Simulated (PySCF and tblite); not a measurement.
Results of a calculation; reference values are marked as such.
C5H4O2, numbered as in [O:1]=[CH:2][c:3]1[cH:4][cH:5][cH:6][o:7]1. The same 2 conformers on PBE0-D3(BJ)/def2-SVP geometries, with only the solvent of the single-point energies changed (functional PBE0, basis set def2-TZVP, D3(BJ) where defined; PySCF).

Torsions listed: O1–C2–C3–O7.

| conformer | shape | symmetry | dipole D |
| --- | --- | --- | --- |
| 1 | 180° | Cs | 3.64 |
| 2 | 1° | Cs | 4.18 |

Energies (kcal/mol) above conformer 1 and its weight at 298.15 K (thermal terms from GFN2-xTB):

| solvent | E(2) − E(1) | weight of 1 (%) | dipole of 1 (D) | of 2 |
| --- | --- | --- | --- | --- |
| gas phase | 0.48 | 69 | 3.64 | 4.18 |
| cyclohexane | 0.12 | 55 | 4.12 | 4.74 |
| chloroform | -0.29 | 38 | 4.52 | 5.23 |
| acetone | ? | ? | ? | ? |
| water | -0.78 | 21 | 4.89 | 5.70 |

Question: What does acetone give?

Answer: E(2) − E(1) = -0.67 kcal/mol, weight of conformer 1 25 %, dipoles 4.82 and 5.61 D.

Question: How much does the choice of solvent matter?

Answer: The widest range is that of E(2) − E(1), which runs from -0.78 (water) to 0.48 kcal/mol (gas phase), a spread of 1.25, against RT = 0.59. From gas phase to water conformer 2 gains, the one with the larger dipole, as a polar medium favours it. Some levels give another conformer the largest weight.

Run times: 5 timed runs behind this (inputs of 11 atoms) took 42 to 46 s of wall time each (median 42 s), on one thread of Arm Neoverse V2. The hosts were shared with other jobs, which can slow a run.
